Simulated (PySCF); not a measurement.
B(H)(Cl)(Et) (C2H6BCl), SMILES CCBCl. Atoms are numbered in the order given.

```xyz
10

B     -0.5021     0.2542    -0.0416
H     -1.5444     0.5933    -0.5434
Cl     0.1533     1.3410     1.1833
C      0.2095    -1.0891    -0.3910
C     -0.0768    -1.6522    -1.7893
H     -0.1812    -1.7921     0.3784
H      1.2922    -1.0326    -0.1858
H      0.3285    -0.9947    -2.5754
H     -1.1595    -1.7461    -1.9704
H      0.3731    -2.6477    -1.9301
```

Geometry: B3LYP-D3(BJ)/def2-SVP. The values are those of a single conformer.

Method: CAM-B3LYP/def2-TZVP in PySCF.

ESP charges are fitted to the potential on shells at 1.4 to 2.0 van der Waals radii. Atomic charges (e):

| atom | ESP fit | Löwdin | meta-Löwdin | IAO | Mulliken |
|---|---|---|---|---|---|
| B1 | 0.18 | -0.73 | 0.12 | 0.16 | 0.06 |
| H2 | -0.07 | 0.06 | 0.01 | (withheld) | 0.01 |
| Cl3 | -0.17 | 0.55 | -0.09 | -0.08 | -0.14 |
| C4 | 0.16 | -0.28 | -0.31 | (withheld) | -0.20 |
| C5 | -0.30 | -0.30 | -0.31 | -0.40 | -0.35 |
| H6 | 0.01 | 0.18 | 0.13 | (withheld) | 0.12 |
| H7 | -0.02 | 0.16 | 0.12 | (withheld) | 0.12 |
| H8 | 0.08 | 0.12 | 0.11 | 0.13 | 0.12 |
| H9 | 0.07 | 0.12 | 0.11 | 0.14 | 0.12 |
| H10 | 0.07 | 0.12 | 0.11 | 0.14 | 0.12 |

Problem. What belongs in the gaps? (The exact figures need the calculation; the answer reports its results.)

Solution. 
- H2, IAO: 0.01
- C4, IAO: -0.41
- H6, IAO: 0.16
- H7, IAO: 0.15

Computed Mayer and Wiberg (Löwdin basis) orders of the bonds:
```csv
bond,Mayer,Wiberg
B1–H2,1.00,0.91
B1–Cl3,1.33,2.17
B1–C4,1.04,1.34
C4–C5,0.94,1.25
C4–H6,0.92,0.77
C4–H7,0.95,0.81
C5–H8,0.98,0.91
C5–H9,0.98,0.90
C5–H10,0.98,0.91
```
